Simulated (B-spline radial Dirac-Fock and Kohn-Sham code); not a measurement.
**What relativity does to the binding energies of Db⁸³⁺**

System: Db⁸³⁺ in the configuration [Ar] 3d4 (predicted ground configuration).

Both columns are ΔSCF binding energies of the configuration average from a radial B-spline solver: non-relativistic Hartree-Fock with a point nucleus, and Dirac-Fock with a finite nucleus and the Coulomb interaction alone, averaged over the two j levels with weights 2j+1.

| shell | Hartree-Fock (eV) | Dirac-Fock (eV) | shift (eV) | shift (%) |
| --- | --- | --- | --- | --- |
| 1s | 139959.2 | 169311.1 | +29351.88 | +20.97 |
| 2s | 30660.6 | 39242.2 | +8581.58 | +27.99 |
| 2p | 30019.2 | 33182.5 | +3163.35 | +10.54 |
| 3s | 12391.0 | 14958.5 | +2567.57 | +20.72 |
| 3p | 12100.2 | 13216.9 | +1116.75 | +9.23 |
| 3d | 11668.0 | 11828.8 | +160.80 | +1.38 |

Relativity binds 1s, 2s, 2p, 3s, 3p, 3d more strongly, among those listed most of all 2s in relative terms.

Values without a named source are computed, but for edge energies of neutral atoms, which are taken from tables.
